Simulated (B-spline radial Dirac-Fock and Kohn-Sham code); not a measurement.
**Levels of muonic ¹⁴²Nd**

Nucleus: ¹⁴²Nd, Gaussian distribution, rms radius 4.9123 fm (measured, Angeli and Marinova 2013).

Input of the calculation (task.json; shells as n, l, electrons):

```json
{"items": [{
  "Z": 60,
  "q": 0,
  "cfg": [[1, 0, 2], [2, 0, 2], [2, 1, 6], [3, 0, 2], [3, 1, 6], [3, 2, 10], [4, 0, 2], [4, 1, 6], [4, 2, 10], [4, 3, 4], [5, 0, 2], [5, 1, 6], [6, 0, 2]],
  "A": 142,
  "rrms": 4.9123,
  "do": "muonic",
  "nuclei": [[142, 141.907729, 4.9123, "measured", "gauss"]]
}]}
```

Run with: `python xray2_run.py task.json out`

Calculated with an atomic code on a B-spline grid, using the Dirac equation of a negative muon with reduced mass in the field of a spherical finite nucleus, with the Uehling potential to all orders; nuclear polarisation, deformation, hyperfine structure, self-energy, higher-order vacuum polarisation, relativistic recoil and electron screening are left out. For strongly deformed nuclei the low levels mix with nuclear rotations, which this model lacks.

```tsv
level	binding (keV)	point nucleus, no QED (keV)	vacuum polarisation (keV)	⟨r⟩ (fm)
1s1/2	6968	10660	47.627	9.2
2s1/2	2138	2699	11.343	30.1
2p1/2	2616	2699	16.266	20.5
2p3/2	2533	2561	14.971	21.4
3s1/2	1010	1184	4.047	63.9
3p1/2	1155	1184	5.193	51.8
3p3/2	1133	1143	4.890	52.9
3d3/2	1147	1143	4.457	43.6
3d5/2	1135	1130	4.287	44.3
4d3/2	643.9	642.2	1.873	87.7
4d5/2	638.7	636.9	1.807	88.5
4f5/2	638.5	636.9	1.530	75.8
4f7/2	635.9	634.4	1.505	76.3
```

Task: By how much does the finite nuclear size lower the 1s binding energy?

Result: By 3737 keV, 35.07 % of the point-nucleus value (point value plus vacuum polarisation less the binding energy). The 1s orbit has ⟨r⟩ = 9.2 fm.
